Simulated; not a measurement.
Results of a calculation; reference values are marked as such.
Isoelectronic series with 13 electrons, all held in the configuration [Ne] 3s2 3p1, which need not be the ground one along the series. Code: a radial shooting solver on a logarithmic mesh with Libxc functionals. Model: scalar-relativistic Kohn-Sham, SCAN, spin-unpolarised, spherical densities, finite nucleus; meta-GGA in the generalised Kohn-Sham scheme; Fermi nuclear charge, rms radius of each element as measured or else 0.836 A^(1/3) + 0.57 fm. Total energies (hartree) and mean radii <r> (bohr):

ion     E (hartree)      3p       3s       2p
Al       -242.81860   3.396    2.575   0.6016
Sc8+     -741.64489  0.9668   0.9491   0.3041
Cu16+   -1525.90763  0.5888   0.5975   0.2034
Rb24+   -2602.97613  0.4240   0.4355   0.1523
Rh32+   -3983.70777  0.3307   0.3413   0.1214
I40+    -5682.76267  0.2704   0.2792   0.1006
Pm48+    -7719.4198  0.2281   0.2349  0.08553
Tm56+   -10118.7899  0.1966   0.2014  0.07413
Ir64+   -12913.8097  0.1723   0.1751  0.06516
At72+   -16148.0893  0.1528   0.1536  0.05790
Np80+   -19880.1369  0.1368   0.1356  0.05189
Md88+   -24191.6307  0.1234   0.1201  0.04681
Mt96+   -29198.9312  0.1121   0.1065  0.04245
Ts104+  -35074.2516  0.1022  0.09419  0.03866

Time and hardware: 14 timed runs behind this took 0.06 to 0.1 s of wall time each (median 0.07 s), on one thread (processor not recorded).
